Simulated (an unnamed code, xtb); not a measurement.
**Two isomers of C6H4BrCl**

We compare I, `Clc1cccc(Br)c1`, a singlet, with II, `Clc1ccc(Br)cc1`, a singlet. Both are isolated molecules in the gas phase, relaxed with r2SCAN-D4/def2-SVP.

Quicker runs give these differences E(II) − E(I): GFN2-xTB −0.37 kJ/mol; HF/STO-3G −0.86 kJ/mol (at GFN2-xTB geometries); r2SCAN-D4/def2-SVP//GFN2-xTB +0.11 kJ/mol.

**Question.** Estimate E(II) − E(I) at the level CCSD(T)/def2-SVP + ΔMP2/def2-TZVPP.

**Answer.** Too close to call at this level: CCSD(T)/def2-SVP + ΔMP2/def2-TZVPP gives E(II) − E(I) = +0.18 kJ/mol.

How the difference moves with the method:

```
                             level            geometry  E(II) − E(I) (kJ/mol)  departure from the last row (kJ/mol)  job, with rough time for the two
                          GFN2-xTB            GFN2-xTB                   −0.37                                 −0.55                      optimisation
                         HF/STO-3G            GFN2-xTB                   −0.86                                 −1.04              single point, 0.56 s
      r2SCAN-D4/def2-SVP//GFN2-xTB            GFN2-xTB                   +0.11                                 −0.08               single point, 4.9 s
                r2SCAN-D4/def2-SVP  r2SCAN-D4/def2-SVP                   +0.18                                  0.00                optimisation, 21 s
                       HF/def2-SVP  r2SCAN-D4/def2-SVP                   −0.71                                 −0.89           part of the CCSD(T) run
                      MP2/def2-SVP  r2SCAN-D4/def2-SVP                   +0.15                                 −0.03           part of the CCSD(T) run
                  CCSD(T)/def2-SVP  r2SCAN-D4/def2-SVP                   +0.01                                 −0.17                      single point
CCSD(T)/def2-SVP + ΔMP2/def2-TZVPP  r2SCAN-D4/def2-SVP                   +0.18                                                   single point, 1.9 min
```

As drawn, both hold the same kinds of bond in the same numbers.

The largest departure from CCSD(T)/def2-SVP + ΔMP2/def2-TZVPP is that of HF/STO-3G, 1.04 kJ/mol. The last row adds to CCSD(T) the change of the MP2 difference between the two basis sets, here +0.17 kJ/mol.

With thermal terms from frequencies at re-optimised GFN2-xTB minima (ideal gas, soft modes damped towards free rotors, one conformer each, 298.15 K, 1 atm): on the last row, ΔE + ΔZPE = +0.14, ΔH = +0.19, ΔG = +1.99 kJ/mol.

The correlated steps freeze 20 core orbitals; the filled d shell of Br is correlated, in a basis made for valence electrons. Run with the unnamed code, xtb 6.7.1; the last row on 4 threads of Arm Neoverse V2 on a shared host.

Wall-clock times with 12 atoms in the input: unnamed code (10 runs), 0.28 to 45 s each. They ran on 4 threads of Arm Neoverse V2. Each time covers all that its run computed. The machines were shared, and the unnamed code was a development build.
